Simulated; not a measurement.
Computed with an electronic-structure code.

A structure relaxed at PBE0-D4/def2-TZVP, charge 0, multiplicity 1:

```xyz
11

C     1.747    1.201    0.161
C     0.724    0.547   -0.394
B    -0.347   -0.240    0.396
C    -1.519   -1.007   -0.285
Cl   -0.216   -0.323    2.161
H     1.885    1.210    1.238
H     2.476    1.746   -0.430
H     0.635    0.575   -1.479
H    -1.747   -0.633   -1.285
H    -1.209   -2.055   -0.400
H    -2.429   -1.023    0.318
```

(1) Give its formula and SMILES.

(2) Summarise the bond lengths by kind.

Answers

(1) C3H6BCl, `C=CB(C)Cl`.

(2) 1 × C–C 1.334 Å; 6 × C–H 1.086 to 1.099 Å; 2 × B–C 1.547 to 1.557 Å; 1 × B–Cl 1.772 Å.

Wall time of a run on this molecule: PBE0-D4/def2-TZVP vibrational analysis, 2 min. It ran on 4 threads of Arm Neoverse V2. Shared host; development build.
